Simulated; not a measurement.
Reactions of `C=[C](S)[GeH3]`.

Calculated with an electronic-structure code (gas phase, PBE0-D4/def2-TZVP geometries, no zero-point term in ΔE). CCSD(T)/CBS adds triple-zeta CCSD(T) − MP2 to the extrapolated MP2 energy (def2 sets, frozen cores). This one scheme is used for every species, atoms too. DFT in def2-TZVPP. B3LYP here is the variant with VWN-RPA as its local correlation; programs differ in this. Open shells (•) are unrestricted, without spin–orbit coupling. Spin–orbit coupling would lower the free atoms: a little for C, S; clearly for Ge. Elements past krypton have def2 core potentials. Bonds to Ge, Sn, Te are less sure, by a few kJ/mol each and by 10 to 20 or more in all where they break to atoms, as the def2 sets lack core-valence functions. Scalar relativity is left out up to krypton. Each species was taken in one conformer, which may not be the lowest.

| reaction | PBE0-D4 (eV) | HF/CBS(def2) (eV) | B3LYP-D4 (eV) |
| --- | --- | --- | --- |
| `C=[C](S)[GeH3]` + `OC[TeH]` → `[GeH3][O]C[TeH]` + `C=CS` | -0.22 | -0.49 | -0.30 |
| `C=[C](S)[GeH3]` → 2 C• + Ge• + 6 H• + S• | 34.90 | 25.21 | 34.77 |
| `C=[C](S)[GeH3]` + `CN[SiH2]F` → `C[N]([GeH3])[SiH2]F` + `C=CS` | -0.13 | -0.22 | -0.16 |
| `C=[C](S)[GeH3]` + disilane → `C=C(S)[SiH2][SiH3]` + GeH₄ | -0.15 | -0.08 | -0.16 |
| `C=[C](S)[GeH3]` + H₂O → `C=C(O)S` + GeH₄ | 0.41 | 0.36 | 0.41 |
| `C=[C](S)[GeH3]` → `[GeH2]` + `C=CS` | 1.71 | 1.28 | 1.48 |
| `C=[C](S)[GeH3]` + `NC=O` → `O=C[NH][GeH3]` + `C=CS` | -0.20 | -0.38 | -0.24 |
| `C=[C](S)[GeH3]` + `BO[SiH3]` → `BO[SiH2][GeH3]` + `C=CS` | -0.32 | -0.17 | -0.26 |
| `C=[C](S)[GeH3]` + `[Cl][SnH3]` → `[Cl][SnH2][GeH3]` + `C=CS` | -0.66 | -0.63 | -0.65 |
| `C=[C](S)[GeH3]` + `BO` → `BO[C](=C)[GeH3]` + H₂S | 0.35 | 0.27 | 0.31 |

Q: Give the CCSD(T)/CBS values in the same order. (Estimate.)

A: The calculation gave: -0.24, 34.93, -0.15, -0.10, 0.59, 1.70, -0.23, -0.19, -0.61, 0.36 eV.

Largest T1 diagnostic: 0.016, for `NC=O`.

Wall-clock times of runs on species here (3 to 13 atoms): PBE0-D4/def2-TZVPP single point (21 runs), 0.2 to 11 s each on 2 to 4 threads, plus one NVIDIA H100 GPU for one of the runs; PBE0-D4/def2-TZVP vibrational analysis (16 runs), 0.8 s to 3.2 min each on 2 to 4 threads, plus one NVIDIA H100 GPU for one of the runs. They ran on various AMD EPYC, Arm Neoverse and Intel Xeon processors (where recorded). Some hosts and some GPUs were shared, and the program was a development build.
